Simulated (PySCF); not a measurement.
Question: Give a PBE0-D3(BJ)/def2-SVP geometry of `ClB/C=C\[Se-]`. (Charge -1.)

Answer: 
```xyz
8
C2H3BClSe angstrom
Cl    -2.800    0.949    0.610
B     -1.951   -0.634    0.621
C     -0.472   -0.845    0.651
C      0.624    0.019    0.677
Se     0.771    1.838    0.690
H     -2.718   -1.583    0.600
H     -0.178   -1.908    0.652
H      1.601   -0.495    0.695
```

Orientation and origin are arbitrary. Atoms count from 1 in this order. C4 (alkene CH carbon) is planar (angles 132.9°, 114.0° and 113.2°, sum 360.0°, 0.00 Å off the plane of its three neighbours). B2 (three-coordinate boron) is planar (angles 126.3°, 120.8° and 112.8°, sum 360.0°, 0.00 Å off the plane of its three neighbours). C3 (alkene CH carbon) is planar (angles 133.6°, 113.5° and 112.8°, sum 360.0°, 0.00 Å off the plane of its three neighbours). The 5 heavy atoms lie in one plane (0.000 Å rms).

Bonds between heavy atoms (Å): Cl1–B2 1.796, B2–C3 1.494, C3=C4 1.396, C4–Se5 1.824.

The calculation used PySCF, PBE0-D3(BJ)/def2-SVP geometry optimisation, gas phase.

Point group: Cs (every atom within 0.08 Å of its image). Stationary, but not proved a minimum. The geometry's basis has no diffuse functions, a weakness for an anion. Torsions: Cl1–B2–C3–C4 0°.

Hardware: Intel Xeon Platinum 8375C at 2.90 GHz, one thread, no GPU, shared host. Cost: 24 s, 0.61 GiB resident at most. This is the geometry optimisation.

One conformer stands for the species.
